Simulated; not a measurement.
Values are calculated unless marked as measured or tabulated.
Correlation energies from several functionals, in hartree. Species: Lr+ [Rn] 5f14 7s2; Po+ [Hg] 6p3; Ir4+ [Xe] 4f14 5d5; Yb+ [Xe] 4f14 6s1. Level of theory: non-relativistic Kohn-Sham, exchange-only PBE, spin-polarised, spherical densities, point nucleus (a radial shooting solver on a logarithmic mesh with Libxc functionals). Every spin shell is full or empty, so the densities are truly spherical. Functionals are evaluated on that one density, not self-consistently.

functional      Lr+      Po+     Ir4+      Yb+
PW92        -11.047  -8.6958  -7.7140  -7.0688
VWN5        -11.090  -8.7313  -7.7466  -7.0986
PZ          -11.061  -8.7021  -7.7136  -7.0719
Wigner      -5.5398  -4.4272  -3.8758  -3.7059
Chachiyo    -10.937  -8.6013  -7.6262  -6.9878
PBE         -6.6533  -5.1278  -4.5018  -4.1020
PBEsol      -7.4052  -5.7374  -5.0422  -4.6053
LYP         -5.6803  -4.5034  -3.9832  -3.7073
P86         -7.4494  -5.7623  -5.0545  -4.6191
AM05        -10.466  -8.2033  -7.2703  -6.6409
OP (B88)    -5.5947  -4.4131  -3.9037  -3.6252
SCAN        -6.7287  -5.1570  -4.5291  -4.1669
r2SCAN      -6.7333  -5.1753  -4.5439  -4.1849
Tao-Mo      -6.5353  -5.0134  -4.3990  -4.0044

Cost: 4 timed runs behind this took 0.23 to 0.3 s of wall time each, on one thread (processor not recorded).
